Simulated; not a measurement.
Exchange energies: the exact (Fock) value of the Kohn-Sham orbitals and density-functional approximations, as 100 (|E| - |E exact|)/|E exact|, negative where the magnitude is too small. Species: Bk4+ [Rn] 5f7; Pb4+ [Xe] 4f14 5d10; Po5+ [Xe] 4f14 5d10 6s1. Method: non-relativistic Kohn-Sham, PBE, spin-polarised, spherical densities, point nucleus; computed with a radial shooting solver on a logarithmic mesh with Libxc functionals. Every spin shell is full or empty, so the densities are truly spherical. Functionals are evaluated on that one density, not self-consistently.

exact (hartree): Bk4+ -469.253; Pb4+ -358.191; Po5+ -371.770
LDA: Bk4+ -3.51; Pb4+ -3.80; Po5+ -3.77
B88: Bk4+ +0.04; Pb4+ +0.03; Po5+ +0.03
PBE: Bk4+ -0.35; Pb4+ -0.37; Po5+ -0.38
RPBE: Bk4+ -0.25; Pb4+ -0.25; Po5+ -0.26
OPTX: Bk4+ +2.10; Pb4+ +1.91; Po5+ +1.93
AM05: Bk4+ -3.34; Pb4+ -3.60; Po5+ -3.57
B86b: Bk4+ -0.03; Pb4+ -0.03; Po5+ -0.04
EV93: Bk4+ -0.57; Pb4+ -0.54; Po5+ -0.55
TPSS: Bk4+ -0.49; Pb4+ -0.46; Po5+ -0.47
SCAN: Bk4+ -0.01; Pb4+ +0.03; Po5+ +0.03

Time and hardware: 3 timed runs behind this took 0.39 to 0.47 s of wall time each, on one thread (processor not recorded).
